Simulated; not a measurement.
All-electron atom: the neptunium ion Np81+ in [Ne] 3s2.

Calculated with a radial shooting solver on a logarithmic mesh with Libxc functionals: Dirac Kohn-Sham, LB94 model potential, spin-unpolarised, spherical densities, finite nucleus; Fermi nuclear charge, rms radius 5.7436 fm.

Energy parts (Ry):
part                   energy
kinetic            51204.2432
electron-nucleus  -92506.1552
Hartree             2597.6645
(The LB94 potential has no energy functional, so no total or exchange-correlation energy is given.)

Orbitals (lengths in bohr, moments of r in powers of bohr; <r^-3> diverges for s and p1/2; r(90%) holds 90 % of the orbital's charge):
\begin{tabular}{lrrrrrr}
orbital & occ. & eigenvalue (Ry) & <r^2> & <r^-3> & r(90%) & <r^4> \\ \hline
1s1/2 & 2 & -9360.765 & 0.0002531 & - & 0.0249 & 1.835e-07 \\
2s1/2 & 2 & -2219.468 & 0.003634 & - & 0.0867 & 0.00002341 \\
2p1/2 & 2 & -2172.629 & 0.002483 & - & 0.0749 & 0.00001317 \\
2p3/2 & 4 & -1865.577 & 0.003580 & 38110 & 0.0880 & 0.00002481 \\
3s1/2 & 2 & -909.4466 & 0.02068 & - & 0.197 & 0.0006350 \\
3p1/2 & 0 & -893.3989 & 0.01813 & - & 0.187 & 0.0005110 \\
3p3/2 & 0 & -807.9421 & 0.02254 & 11640 & 0.207 & 0.0007714 \\
4s1/2 & 0 & -489.3302 & 0.07079 & - & 0.354 & 0.006927 \\
\end{tabular}

The highest occupied level is 3s1/2 at -12373.7 eV. For comparison, the ionisation energy in NIST's Atomic Spectra Database is 12320 eV (theoretical). In exact Kohn-Sham theory the highest level is minus the ionisation energy; the functional's error, spin-orbit coupling or QED terms that a run lacks, the filling of open shells and the uncertainty of a tabulated value can all part the two. Summed over all electrons, <r^2> = 0.06843 bohr^2, which gives a Langevin (diamagnetic) susceptibility term of -0.0542 x 10^-6 cm^3/mol. The density falls to 0.001 e/bohr^3 at r = 0.40 bohr.

Run time: the calculation behind this needed 0.1 s of wall time on one thread (processor not recorded).
